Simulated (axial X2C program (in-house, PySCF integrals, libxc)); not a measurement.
## Curves of ThI⁺ from open-shell CI on f0 s1 d(πδ)1

Computed with an in-house all-electron X2C program for linear molecules (integrals from PySCF): two-component X2C with atomic mean-field Coulomb and Gaunt terms, basis Th dyall-v3z, I dyall-v3z (cores contracted in-house). Orbitals come from Hartree–Fock averaged over the configuration Th f0 s1 d(πδ)1; CI then distributes these electrons over the f, s, d(πδ) shells of Th.

Scan along the bond; masses Th 232.038 u, I 126.904 u. Energies in cm⁻¹ from the lowest point; levels are followed by energy order within each Ω. Lowest level at 2.904 Å: 98% s1 d(πδ)1.

| R (Å) | (1)Ω=1 | (1)Ω=2 | (1)Ω=0 | (1)Ω=3 | (2)Ω=0 | (2)Ω=1 | (2)Ω=2 | (3)Ω=0 | (3)Ω=1 |
| --- | --- | --- | --- | --- | --- | --- | --- | --- | --- |
| 2.701 | 1944 | 2815 | 2562 | 4113 | 7295 | 7442 | 8495 | 7618 | 8738 |
| 2.802 | 344 | 1242 | 1158 | 2598 | 5294 | 5371 | 6080 | 5738 | 6567 |
| 2.904 | 0 | 925 | 925 | 2337 | 4632 | 4635 | 5050 | 5209 | 5744 |
| 3.020 | 700 | 1648 | 1669 | 3123 | 5049 | 4970 | 5111 | 5777 | 5997 |
| 3.136 | 2185 | 3150 | 3138 | 4689 | 6319 | 6162 | 6084 | 7176 | 7121 |
| 3.267 | 4458 | 5434 | 5345 | 7046 | 8414 | 8178 | 7912 | 9357 | 9069 |
| 3.427 | 7709 | 8683 | 8485 | 10386 | 11520 | 11208 | 10782 | 12438 | 12020 |

Task: Fit the curves (1)Ω=1, (1)Ω=2, (1)Ω=0, (1)Ω=3, (2)Ω=0, (2)Ω=1, (2)Ω=2, (3)Ω=0, (3)Ω=1 near their minima.

Result: From the open-shell CI curves, Te from the lowest:

```json
{"level": "(1)Ω=1", "Te (cm⁻¹)": "0", "Re (Å)": "2.886", "ωe (cm⁻¹)": "194.7"}
{"level": "(1)Ω=2", "Te (cm⁻¹)": "920", "Re (Å)": "2.883", "ωe (cm⁻¹)": "195.1"}
{"level": "(1)Ω=0", "Te (cm⁻¹)": "907", "Re (Å)": "2.876", "ωe (cm⁻¹)": "190.6"}
{"level": "(1)Ω=3", "Te (cm⁻¹)": "2319", "Re (Å)": "2.877", "ωe (cm⁻¹)": "197.0"}
{"level": "(2)Ω=0", "Te (cm⁻¹)": "4639", "Re (Å)": "2.917", "ωe (cm⁻¹)": "191.5"}
{"level": "(2)Ω=1", "Te (cm⁻¹)": "4631", "Re (Å)": "2.925", "ωe (cm⁻¹)": "189.0"}
{"level": "(2)Ω=2", "Te (cm⁻¹)": "4956", "Re (Å)": "2.954", "ωe (cm⁻¹)": "185.1"}
{"level": "(3)Ω=0", "Te (cm⁻¹)": "5223", "Re (Å)": "2.902", "ωe (cm⁻¹)": "196.3"}
{"level": "(3)Ω=1", "Te (cm⁻¹)": "5720", "Re (Å)": "2.934", "ωe (cm⁻¹)": "187.7"}
```

Without dynamic correlation distances can be off by several hundredths of an Å (long for ionic bonds, short for multiple bonds) and the wavenumbers are rough.

The 9 lowest curves are shown; the next is (4)Ω=0, from 6431 cm⁻¹.

Dynamic correlation is missing, so gaps between terms are too wide and other configurations may lie lower; the lowest level listed is that of this model, not necessarily the ground state. At most 6 roots were kept for each Ω > 0 (twice that for Ω = 0) within 2.2 eV of the lowest, so higher up levels can be missing between those listed; levels with Ω > 0 are doubly degenerate and listed once, Ω = 0 levels singly. Some active spinors are only partly of the character that their shell is named for, so the shell names and counts are nominal. States that fill the shells left empty in the average are placed too high.

Timing: 9 timed runs behind this (inputs of 2 atoms) took 4.5 to 93 s of wall time each (median 8 s), on one thread of Arm Neoverse V2. The hosts were shared, so the times are rough.
